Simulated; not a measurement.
Lr1.2+, 101.8 electrons, occupied as [Hg] 5f14 6p5.8 7s2 (fractional occupations, a model configuration).

Calculated with a radial shooting solver on a logarithmic mesh with Libxc functionals: scalar-relativistic Kohn-Sham, r2SCAN, spin-unpolarised, spherical densities, finite nucleus; meta-GGA in the generalised Kohn-Sham scheme; Fermi nuclear charge, rms radius 5.95 fm (estimated from 0.836 A^(1/3) + 0.57 fm).

Energy parts (hartree):
part                       energy
total                 -37496.1329
kinetic                46614.7495
electron-nucleus      -97209.2464
Hartree                13680.0730
exchange-correlation    -581.7090

Orbitals (lengths in bohr, moments of r in powers of bohr; <r^-3> diverges for s and p1/2; r(max) is where P^2 peaks):
1s: occ. 2; eigenvalue (hartree) -5656.413; <1/r> 153.0; r(max) 0.006490
2s: occ. 2; eigenvalue (hartree) -1108.585; <1/r> 36.17; r(max) 0.04014
2p: occ. 6; eigenvalue (hartree) -878.0191; <r^-3> 78170; <1/r> 27.99; r(max) 0.03566
3s: occ. 2; eigenvalue (hartree) -290.5407; <1/r> 13.15; r(max) 0.1147
3p: occ. 6; eigenvalue (hartree) -227.9555; <r^-3> 19880; <1/r> 10.91; r(max) 0.1205
3d: occ. 10; eigenvalue (hartree) -182.8413; <r^-3> 1955; <1/r> 9.950; r(max) 0.09926
4s: occ. 2; eigenvalue (hartree) -79.30037; <1/r> 5.761; r(max) 0.2543
4p: occ. 6; eigenvalue (hartree) -58.91380; <r^-3> 5549; <1/r> 4.896; r(max) 0.2774
4d: occ. 10; eigenvalue (hartree) -41.63227; <r^-3> 508.6; <1/r> 4.405; r(max) 0.2799
4f: occ. 14; eigenvalue (hartree) -24.52449; <r^-3> 117.8; <1/r> 4.059; r(max) 0.2389
5s: occ. 2; eigenvalue (hartree) -18.88253; <1/r> 2.668; r(max) 0.5156
5p: occ. 6; eigenvalue (hartree) -12.33307; <r^-3> 1446; <1/r> 2.251; r(max) 0.5795
5d: occ. 10; eigenvalue (hartree) -6.31945; <r^-3> 113.0; <1/r> 1.899; r(max) 0.6430
6s: occ. 2; eigenvalue (hartree) -3.04397; <1/r> 1.137; r(max) 1.074
6p: occ. 5.8; eigenvalue (hartree) -1.51279; <r^-3> 220.8; <1/r> 0.8663; r(max) 1.312
5f: occ. 14; eigenvalue (hartree) -0.83563; <r^-3> 14.86; <1/r> 1.353; r(max) 0.7609
7s: occ. 2; eigenvalue (hartree) -0.48302; <1/r> 0.3982; r(max) 2.768

The highest occupied level is 7s at -13.144 eV. The electron density at the nucleus is 1.781e+07 e/bohr^3 (large components only). The density falls to 0.001 e/bohr^3 at r = 4.53 bohr. Summed over all electrons, <r^2> = 68.33 bohr^2, which gives a Langevin (diamagnetic) susceptibility term of -54.1 x 10^-6 cm^3/mol.

Time and hardware: the calculation behind this needed 0.15 s (wall time) on one thread (processor not recorded).
